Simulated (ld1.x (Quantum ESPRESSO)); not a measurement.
# Cutoff test, polonium (Po), TM

- Element: polonium (Po)
- Generator: ld1.x (Quantum ESPRESSO) 7.5
- Type: norm-conserving Troullier–Martins (Kleinman–Bylander form)
- Functional: PBE
- Relativity: non-relativistic
- Frozen core: [Xe] 4f14 5d10
- Valence charge: 6
- Reference configuration: 6s2 6p4
- Partial waves: 6p (bound): rc 2.00 bohr; 6s (bound): rc 1.90 bohr
- Local potential: the s channel
- Core correction: none

The pseudo-atom Hamiltonian at the reference potential is diagonalised in spherical Bessel functions j_l(qr) that vanish at 20 bohr, with q² up to the cutoff. All-electron valence levels (Ry): 6p -0.4242, 6s -0.9697.

How do the lowest levels (Ry) of each channel move with the cutoff, and are there ghosts?

```
cutoff (Ry)     p #1    p #2     s #1    d #1    f #1  Σ f·Δε (mRy)
          8  -0.4124  0.0243  -0.9501  0.0281  0.1110          86.6
         10  -0.4154  0.0241  -0.9546  0.0277  0.1110          65.2
         15  -0.4166  0.0240  -0.9569  0.0261  0.1110          56.1
         18  -0.4183  0.0239  -0.9631  0.0253  0.1110          36.8
         21  -0.4205  0.0238  -0.9665  0.0251  0.1110          21.3
         30  -0.4235  0.0237  -0.9686  0.0251  0.1110           5.0
         35  -0.4236  0.0237  -0.9687  0.0250  0.1110           4.6
         40  -0.4237  0.0237  -0.9692  0.0249  0.1110           3.2
         45  -0.4240  0.0237  -0.9694  0.0249  0.1110           1.6
         55  -0.4241  0.0236  -0.9696  0.0249  0.1110           0.6
         60  -0.4241  0.0236  -0.9696  0.0249  0.1110           0.6
        400  -0.4242  0.0236  -0.9697  0.0249  0.1110           0.0
```

Result: no extra level below or beside the all-electron valence levels (p, s, d, f tested); 10 mRy is reached at 25 Ry and 1 mRy at 50 Ry.

The run behind this needed 0.95 s (wall time) on one thread (processor not recorded).
